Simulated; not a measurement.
Values are calculated unless marked as measured or tabulated.
Rn+, 85 electrons, occupied as [Hg] 6p5.

Level of theory: scalar-relativistic Kohn-Sham, PBEsol, spin-polarised, spherical densities, point nucleus; open shells are filled with parallel spins first (spin-orbit coupling, left out, can overturn this in heavy ions) (a radial shooting solver on a logarithmic mesh with Libxc functionals).

Energy parts (eV):
part                       energy
total                  -640831.32
kinetic                 735427.79
electron-nucleus      -1607797.09
Hartree                 242782.77
exchange-correlation    -11244.78

Orbitals (lengths in bohr, moments of r in powers of bohr):
| orbital | occ. | eigenvalue (eV) | <r^2> | <r> |
|---|---|---|---|---|
| 1s up | 1 | -98629.40 | 0.0003149 | 0.01503 |
| 1s down | 1 | -98629.38 | 0.0003149 | 0.01503 |
| 2s up | 1 | -17967.90 | 0.004749 | 0.06323 |
| 2s down | 1 | -17967.89 | 0.004749 | 0.06323 |
| 2p up | 3 | -15232.40 | 0.004120 | 0.05801 |
| 2p down | 3 | -15232.38 | 0.004120 | 0.05801 |
| 3s up | 1 | -4413.568 | 0.03047 | 0.1631 |
| 3s down | 1 | -4413.553 | 0.03047 | 0.1631 |
| 3p up | 3 | -3640.475 | 0.03197 | 0.1660 |
| 3p down | 3 | -3640.460 | 0.03197 | 0.1660 |
| 3d up | 5 | -2901.266 | 0.02652 | 0.1506 |
| 3d down | 5 | -2901.251 | 0.02652 | 0.1506 |
| 4s up | 1 | -1059.000 | 0.1435 | 0.3566 |
| 4s down | 1 | -1058.977 | 0.1435 | 0.3566 |
| 4p up | 3 | -805.9825 | 0.1655 | 0.3818 |
| 4p down | 3 | -805.9580 | 0.1655 | 0.3818 |
| 4d up | 5 | -528.5792 | 0.1833 | 0.3989 |
| 4d down | 5 | -528.5518 | 0.1833 | 0.3988 |
| 4f up | 7 | -226.1555 | 0.1963 | 0.4072 |
| 4f down | 7 | -226.1255 | 0.1963 | 0.4072 |
| 5s up | 1 | -211.0823 | 0.6605 | 0.7684 |
| 5s down | 1 | -211.0193 | 0.6605 | 0.7684 |
| 5p up | 3 | -137.1616 | 0.8522 | 0.8706 |
| 5p down | 3 | -137.0985 | 0.8517 | 0.8704 |
| 5d up | 5 | -55.6696 | 1.327 | 1.076 |
| 5d down | 5 | -55.5427 | 1.321 | 1.074 |
| 6s up | 1 | -31.1221 | 3.784 | 1.837 |
| 6s down | 1 | -30.5550 | 3.768 | 1.832 |
| 6p up | 3 | -16.2831 | 6.188 | 2.339 |
| 6p down | 2 | -15.6413 | 6.244 | 2.348 |

The highest occupied level is 6p down at -15.641 eV. Summed over all electrons, <r^2> = 64.69 bohr^2, which gives a Langevin (diamagnetic) susceptibility term of -51.2 x 10^-6 cm^3/mol.

Time and hardware: the calculation behind this needed 0.37 s of wall time on one thread (processor not recorded).
